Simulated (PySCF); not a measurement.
What settings do to a single point of Hg2I2

The sound run of Hg2I2 (singlet) uses PySCF 2.14.0, RKS r2SCAN, Hg def2-SVP with ECP60, I def2-SVP with ECP28; non-relativistic Hamiltonian with scalar-relativistic core potentials where named; density fitting; no spin-orbit coupling, grid (50, 194), threshold 1e-8 Eh and 55 cycles, at the relaxed geometry:

```xyz
4

Hg    0.0000    0.0000    2.4902
Hg    0.0000    0.0000   -0.8177
I     2.6226    0.0000   -0.9292
I    -2.6226    0.0000   -0.9292
```

There Hg1 has a Mulliken charge of 0.06 e and the dipole about the centre of mass is 0.88 D. Each run below changes one thing and starts from free metal ions and neutral atoms unless it says otherwise; with 55 cycles, smearing, a level shift and second-order steps follow where DIIS fails, and their cycles count. Energy shifts count from the sound run.

Q: One further run converged with energy shift (eV) 0.16, largest force component (eV/Å) 1.00, charge on Hg1 (e) 0.06, dipole about the centre of mass (D) 0.96. Which change was it?
A. all coordinates × 1.05
B. grid (15, 26)
C. start from the bare core Hamiltonian, limit 65 cycles

A: A.

Q: And the other changes listed?

A: 
```csv
change,outcome,cycles,energy shift (eV),largest force component (eV/Å),charge on Hg1 (e),dipole about the centre of mass (D)
"start from the bare core Hamiltonian, limit 65 cycles",converged,37,0.0000,0.00,0.06,0.88
"grid (15, 26)",converged,13,7.34,8.17,0.08,0.90
```

Unsound on purpose, so not properties of the compound: grid (15, 26).

Forces carry noise of the integration grid, about 0.01 to 0.03 eV/Å.

No frequency check is given that shows the relaxed geometry to be a minimum.

Timing: 5 timed runs behind this (inputs of 4 atoms) needed 6.1 to 91 s of wall time each (median 16 s), on 2 threads of Arm Neoverse V2. The hosts were shared, so the times are rough.
